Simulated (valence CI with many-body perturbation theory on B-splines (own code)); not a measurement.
**Which ion has this spectrum?**

A relativistic CI+MBPT calculation for an atom or ion with 51 electrons gives these levels (cm⁻¹):

| J | Parity | E | g |
| --- | --- | --- | --- |
| 5/2 | odd | 0 | 0.79 |
| 7/2 | odd | 358335 | 0.99 |
| 5/2 | odd | 372998 | 0.91 |
| 3/2 | odd | 382158 | 0.83 |
| 1/2 | odd | 405239 | 0.04 |
| 15/2 | odd | 406566 | 0.98 |
| 9/2 | odd | 423506 | 1.00 |
| 11/2 | odd | 436532 | 0.99 |
| 13/2 | odd | 443570 | 0.98 |
| 7/2 | odd | 469625 | 1.02 |
| 9/2 | odd | 496808 | 1.03 |
| 5/2 | odd | 514610 | 1.18 |
| 11/2 | odd | 531234 | 1.05 |
| 3/2 | odd | 537666 | 1.42 |

The energies are calculated, and their last digits are not significant.

(1) Which is it?
A. Cn61+
B. Lv65+
C. Og67+
D. Mc64+

## Answers

(1) D. Mc64+, ground level (4f5/2^5) J=5/2.

The calculation behind this needed 7.7 min of wall time on one thread of Arm Neoverse V1. The host was shared, so the time is rough.
